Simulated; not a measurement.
The numbers below are computed, except where a source is named.
Problem. Species: No LXXVII. Configuration: [Ar] 3d8. Code: a radial shooting solver on a logarithmic mesh with Libxc functionals. Model: scalar-relativistic Kohn-Sham, exchange-only LDA, spin-polarised, spherical densities, point nucleus; open shells are filled with parallel spins first (spin-orbit coupling, left out, can overturn this in heavy ions). Some entries of the table are withheld. Estimate them.

orbital,occ.,eigenvalue (eV),<1/r> (bohr^-1),r(max) (bohr)
1s up,1,-156164.5,151.3,0.006601
1s down,1,-156164.1,151.3,0.006601
2s up,1,-34969.50,35.76,0.04068
2s down,1,-34957.58,35.77,0.04067
2p up,3,-28926.99,27.72,0.03605
2p down,3,-28915.95,27.72,0.03604
3s up,1,-12908.87,13.37,0.1147
3s down,1,-12893.06,13.36,0.1147
3p up,3,-11232.71,11.16,0.1196
3p down,3,-11217.82,11.15,0.1196
3d up,5,-10120.06,10.21,(1)
3d down,3,-10102.06,10.21,(2)

Solution. 
(1) 3d up r(max) (bohr): 0.09741
(2) 3d down r(max) (bohr): 0.09745

The run behind this took 0.15 s (wall time) on one thread (processor not recorded).
